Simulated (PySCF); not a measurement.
C3H3BF2O. Atoms are numbered in the order given.

```xyz
10

F      1.1665    -1.8516     0.0000
B     -0.0004    -1.2162     0.0000
F     -1.1133    -1.9483     0.0000
C     -0.0945     0.3329     0.0000
C     -1.0693     1.2912     0.0000
C      0.0452     2.3004     0.0000
O      1.0088     1.1953     0.0000
H     -2.1637     1.3149     0.0000
H      0.1641     2.9279     0.9093
H      0.1641     2.9279    -0.9093
```
Charge 0, spin multiplicity 1.

Coordinates come from a PBE-D3(BJ)/def2-SVP optimisation. This is a generated structure with no PubChem entry under its InChIKey; it may be hypothetical. One conformer was computed; it need not be the lowest.

Method: PBE/def2-TZVP (PySCF).

ESP charges are fitted to the potential on shells at 1.4 to 2.0 van der Waals radii. Atomic charges (e):

```tsv
atom	IAO	meta-Löwdin	ESP fit	Löwdin	Mulliken
F1	-0.29	-0.26	-0.22	0.37	-0.19
B2	0.67	0.57	0.52	-0.83	0.45
F3	-0.29	-0.26	-0.24	0.36	-0.21
C4	0.02	0.06	0.18	-0.18	0.03
C5	-0.22	-0.19	-0.47	-0.13	-0.22
C6	-0.05	0.00	0.21	-0.24	-0.02
O7	-0.35	-0.34	-0.35	0.24	-0.23
H8	0.17	0.14	0.21	0.14	0.14
H9	0.17	0.14	0.08	0.14	0.13
H10	0.17	0.14	0.08	0.14	0.13
```

Question: Give the Mayer and Wiberg (Löwdin basis) orders of the bonds. (The exact figures need the calculation; the answer reports its results.)

Answer: 
```csv
bond,Mayer,Wiberg
F1–B2,1.26,2.11
B2–F3,1.23,2.09
B2–C4,1.03,1.16
C4–C5,1.67,1.75
C5–C6,1.05,1.23
C4–O7,1.06,1.45
C6–O7,1.00,1.32
C5–H8,0.94,0.87
C6–H9,0.93,0.87
C6–H10,0.93,0.87
```
